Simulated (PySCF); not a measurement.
**29Si chemical shifts**

Theory: σ from GIAO-PBE0/pcSseg-1, coordinates at the GFN2-xTB level, in PySCF 2.14 (averaged over atoms made equivalent by symmetry, fast rotation or ring inversion, no relativistic terms, no solvent, one computed conformer).

Shieldings were converted by a linear fit to measured shifts: 29Si (scatter 8.9 ppm rms, 25.8 ppm with the 6 outliers that the fit left out vs TMS, solution or neat liquid). Occasional misses reach two or three times the rms, and more in compound classes unlike the fitted ones.

Q: Give the 29Si shifts of `CCO[SiH3]`, `CC[SiH2]O`.

A: 
```json
{"compound": "CCO[SiH3]", "environment": "silicon bonded to O, 3 H", "δ (ppm)": "-39.2"}
{"compound": "CC[SiH2]O", "environment": "silicon bonded to C, O, 2 H", "δ (ppm)": "-17.3"}
```

Q: Match the shifts -15.2, -27.7, -43.8, -73.4, -111.5 ppm to `ClC(Cl)C=C1C[SiH2]C1`, `C[C@@H]1[SiH2][C@@H](Cl)C=C1Cl`, `N#C[Si](C#N)(C#N)C#N`, `C#C[SiH2]C(=O)C(F)(F)F`, `ClC(Cl)C1=C[SiH2]CC1`.

A: -15.2: C[C@@H]1[SiH2][C@@H](Cl)C=C1Cl (silicon bonded to 2 C, 2 H, in a 5-membered ring); -27.7: ClC(Cl)C1=C[SiH2]CC1 (silicon bonded to 2 C, 2 H, in a 5-membered ring); -43.8: ClC(Cl)C=C1C[SiH2]C1 (silicon bonded to 2 C, 2 H, in a 4-membered ring); -73.4: C#C[SiH2]C(=O)C(F)(F)F (silicon bonded to 2 C, 2 H); -111.5: N#C[Si](C#N)(C#N)C#N (silicon bonded to 4 C).

Run times: 7 timed runs behind this (PBE0/pcSseg-1 NMR shielding; inputs of 9 to 16 atoms) took 11 to 95 s of wall time each (median 51 s), on one thread of various Arm Neoverse and Intel Xeon processors (where recorded). Some hosts were shared with other jobs, which can slow a run.
